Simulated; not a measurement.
All-electron atom: B in [He] 2s2 2p1.

Method: scalar-relativistic Kohn-Sham, r2SCAN, spin-polarised, spherical densities, finite nucleus; open shells are filled with parallel spins first; meta-GGA in the generalised Kohn-Sham scheme; Fermi nuclear charge, rms radius 2.406 fm; computed with a radial shooting solver on a logarithmic mesh with Libxc functionals.

Energy parts (eV):
part                     energy
total                  -670.195
kinetic                 668.000
electron-nucleus      -1548.866
Hartree                 314.955
exchange-correlation   -104.284

Orbitals (lengths in bohr, moments of r in powers of bohr; r(max) is where P^2 peaks):
orbital  occ.  eigenvalue (eV)     <r>   <1/r>  r(max)   <r^2>
1s up       1        -183.8320  0.3283   4.662  0.2105  0.1463
1s down     1        -183.4956  0.3275   4.670  0.2104  0.1455
2s up       1         -10.5173   1.942  0.7343   1.513   4.535
2s down     1          -8.8406   1.987  0.7163   1.536   4.764
2p up       1          -4.0290   2.242  0.6011   1.588   6.429
2p down     0          -2.5794   2.306  0.5826   1.656   6.736

The highest occupied level is 2p up at -4.029 eV. The electron density at the nucleus is 73.1 e/bohr^3 (large components only).

Time and hardware: the calculation behind this took 0.17 s of wall time on one thread (processor not recorded).
